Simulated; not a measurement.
`C=C(F)[SiH2][O][AlH2]` + `[AlH3]` → `[AlH2][O][SiH2][AlH2]` + `C=CF`  (formal exchange of groups at the Si–C bond)

Gas-phase electronic energies from the program, PBE0-D4/def2-TZVP geometries. CBS: MP2 limit from def2 TZ/QZ plus the TZ coupled-cluster correction, frozen cores. This one scheme is used for every species. Functionals use def2-TZVPP. Each species was taken in one conformer, which may not be the lowest. Close contacts that the SMILES don't draw, and that count in the energies: Al···F 2.08 Å in `C=C(F)[SiH2][O][AlH2]`.

| species | PBE0 energy (Eh) |
| --- | --- |
| `C=C(F)[SiH2][O][AlH2]` | -786.48605 |
| `[AlH3]` | -244.07917 |
| `[AlH2][O][SiH2][AlH2]` | -852.85432 |
| `C=CF` | -177.70688 |

Question: Work out ΔE.

Answer: ΔE = (-852.85432) + (-177.70688) − (-786.48605) − (-244.07917) = 0.00402 Eh = +10.6 kJ/mol. CCSD(T)/CBS gives +31.5 kJ/mol.

Largest T1 diagnostic among the species: 0.013.

In def2-TZVPP, CCSD(T) changes the Hartree–Fock value by +11.4 kJ/mol (the triples alone add +3.1 kJ/mol) and MP2 changes it by +17.1 kJ/mol. From PBE to PBE0 (25 % exact exchange), in def2-TZVPP and without D4, ΔE moves by +3.3 kJ/mol.

Wall times of runs on species here (4 to 12 atoms): PBE0-D4/def2-TZVPP single point (4 runs), 0.35 to 4.7 s each; CCSD(T)/def2-TZVPP single point (4 runs), 0.85 s to 6.9 min each. They ran on 2 to 4 threads of Arm Neoverse V1 or Arm Neoverse V2 (where recorded). Some hosts were shared, and the program was a development build.
